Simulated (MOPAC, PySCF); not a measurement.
CH$_{8}$Si$_{3}$, SMILES `[SiH2]=C[SiH2][SiH3]` (Si–C–Si–Si torsion 0°), neutral singlet in the gas phase. 

Cartesian coordinates (Å):
```xyz
12

Si     1.9648    -0.8679    -0.1619
C      1.2236     0.2989    -1.1530
Si    -0.5084     0.8922    -0.9403
Si    -1.6134    -0.1349     0.8524
H      1.2508    -1.5012     0.9672
H      3.3565    -1.3405    -0.3385
H      1.8081     0.7241    -1.9666
H     -0.5456     2.3671    -0.7109
H     -1.3157     0.6425    -2.1712
H     -2.9986     0.4017     0.9449
H     -1.6971    -1.6106     0.6714
H     -0.9250     0.1287     2.1463
```
Charge 0, spin multiplicity 1.

All levels are single points at this geometry (PBE0-D3(BJ)/def2-TZVP); Pople sets use spherical d functions. Orbital energies aren't observables, and empty levels follow the basis.

HF/6-31G* in PySCF gives HOMO (eV) = -8.83.

Problem. Estimate the HOMO (eV) from each of these levels: PBE-D3(BJ)/def2-TZVP in PySCF; PBE0-D3(BJ)/def2-TZVP in PySCF; ωB97X-D3(BJ)/def2-TZVP in PySCF; B3LYP/3-21G in PySCF; B3LYP/6-311+G** in PySCF; B3LYP/6-31G* in PySCF; B3LYP/LANL2DZ in PySCF; PBE/6-31G* in PySCF; HF/3-21G in PySCF; AM1 in MOPAC; PM6 in MOPAC; PM7 in MOPAC.

Solution. 
```tsv
level	HOMO (eV)
PBE-D3(BJ)/def2-TZVP in PySCF	-5.99
PBE0-D3(BJ)/def2-TZVP in PySCF	-6.94
ωB97X-D3(BJ)/def2-TZVP in PySCF	-9.16
B3LYP/3-21G in PySCF	-6.64
B3LYP/6-311+G** in PySCF	-6.72
B3LYP/6-31G* in PySCF	-6.58
B3LYP/LANL2DZ in PySCF	-6.69
PBE/6-31G* in PySCF	-5.86
HF/3-21G in PySCF	-8.90
AM1 in MOPAC	-9.23
PM6 in MOPAC	-8.32
PM7 in MOPAC	-9.42
```
